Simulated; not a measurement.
The mean radii <r> (bohr) of the occupied orbitals of an atom or ion are listed with their occupations. Calculated with a radial shooting solver on a logarithmic mesh with Libxc functionals: Dirac Kohn-Sham, PBEsol, spin-unpolarised, spherical densities, finite nucleus; Fermi nuclear charge, rms radius of each element as measured or else 0.836 A^(1/3) + 0.57 fm.

| orbital | occ. | <r> |
|---|---|---|
| 1s1/2 | 2 | 0.01555 |
| 2s1/2 | 2 | 0.06470 |
| 2p1/2 | 2 | 0.05292 |
| 2p3/2 | 4 | 0.06209 |
| 3s1/2 | 2 | 0.1682 |
| 3p1/2 | 2 | 0.1587 |
| 3p3/2 | 4 | 0.1754 |
| 3d3/2 | 4 | 0.1521 |
| 3d5/2 | 6 | 0.1572 |
| 4s1/2 | 2 | 0.3701 |
| 4p1/2 | 2 | 0.3705 |
| 4p3/2 | 4 | 0.4054 |
| 4d3/2 | 4 | 0.4080 |
| 4d5/2 | 6 | 0.4191 |
| 4f5/2 | 6 | 0.4262 |
| 5s1/2 | 2 | 0.8101 |
| 4f7/2 | 8 | 0.4322 |
| 5p1/2 | 2 | 0.8592 |
| 5p3/2 | 4 | 0.9472 |
| 5d3/2 | 4 | 1.154 |
| 5d5/2 | 6 | 1.195 |
| 6s1/2 | 2 | 2.066 |
| 6p1/2 | 2 | 2.554 |
| 6p3/2 | 2 | 2.970 |

Name the element and its charge. Open shells, if any, fill j = l - 1/2 first.

Answer. Z = 84, polonium, charge 0: Po in [Hg] 6p4. The 1s radius gives Z: for a bare nucleus <r> = (2 gamma + 1)/(2Z) with gamma = sqrt(1 - (Z/c)^2), 0.01536 bohr for Z = 84, and screening makes it slightly larger (0.01555 here). The occupations add up to 84, and the charge is Z minus that.

Time and hardware: the calculation behind this took 0.23 s (wall time) on one thread (processor not recorded).
